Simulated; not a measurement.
Input (CAM-B3LYP/def2-TZVPD):

Input:
```yaml
crystal:
  periodic: [false, false, false]
  atoms:
    - {symbol: Be, position_ang: [-0.90991514, -0.52635867, -0.69382244]}
    - {symbol: C, position_ang: [0.30786388, 0.17809004, 0.23475032]}
    - {symbol: H, position_ang: [0.86726306, -0.57499595, 0.80022571]}
    - {symbol: H, position_ang: [-0.10131557, 0.89286335, 0.95689965]}
    - {symbol: H, position_ang: [1.02652982, 0.71902706, -0.39033749]}
basis:
  gaussian:
    orbitals: def2-TZVPD
hamiltonian:
  xc: {name: CAM-B3LYP}
total_charge: -1
```

Output:

```
Functional definition: CAM-B3LYP
integrals: 0.01 GiB planned
484 factors; their error is unknown
integrals: 0.05 GiB planned
255 factors; integrals over basis functions are off by at most 2.0e-5 eV
mean field: 0.21 GiB planned
mean field evaluation 1: about -1484.5712 eV, gradient 1.5e1 eV
mean field evaluation 2: about -1484.8548 eV, gradient 1.2e1 eV
mean field evaluation 4: about -1485.2052 eV, gradient 2.9e-1 eV
mean field evaluation 8: about -1485.1953 eV, gradient 2.4e-1 eV
mean field evaluation 16: about -1485.1954 eV, gradient 3.3e-5 eV
mean field -1485.19537711 eV, -54.5799234073 hartree, gradient 3.3e-5 eV, S^2 0.000000; 0 other end points of the search recorded, 0 dependent functions left out
reference -1485.19547519 eV, -54.5799270117 hartree; 7, 7 occupied and 79, 79 virtual orbitals, 484 factors
Total energy: -1485.19547519 eV, -54.5799270117 hartree
```

This state (charge -1, singlet) is run at the relaxed geometry of the species with charge 0 and multiplicity 2.
